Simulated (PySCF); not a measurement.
## Finite-field polarisability of Ga+ (gallium, charge +1)

[Ar] 3d10 4s2, closed-shell 1S. Calculation: PySCF 2.14, in aug-cc-pVQZ-DK; scalar relativity by spin-free X2C-1e. Frozen: [Ar] 3d10. Energy changes in a uniform field (μhartree):

```tsv
axis	F (au)	HF	MP2	CCSD	CCSD(T)
x	0.0031	-101.766	-98.565	-96.104	-96.104
x	0.0062	-407.160	-394.353	-384.510	-384.510
```

Question: Derive α along x at CCSD(T) from the two fields.

Answer: With ΔE = −αF²/2 − γF⁴/24, α = −(16 ΔE(F) − ΔE(2F))/(6F²) = 20.00 bohr³.

Question: And the mean polarisability at each level?

Answer: HF 21.18, MP2 20.51, CCSD 20.00, CCSD(T) 20.00 bohr³.
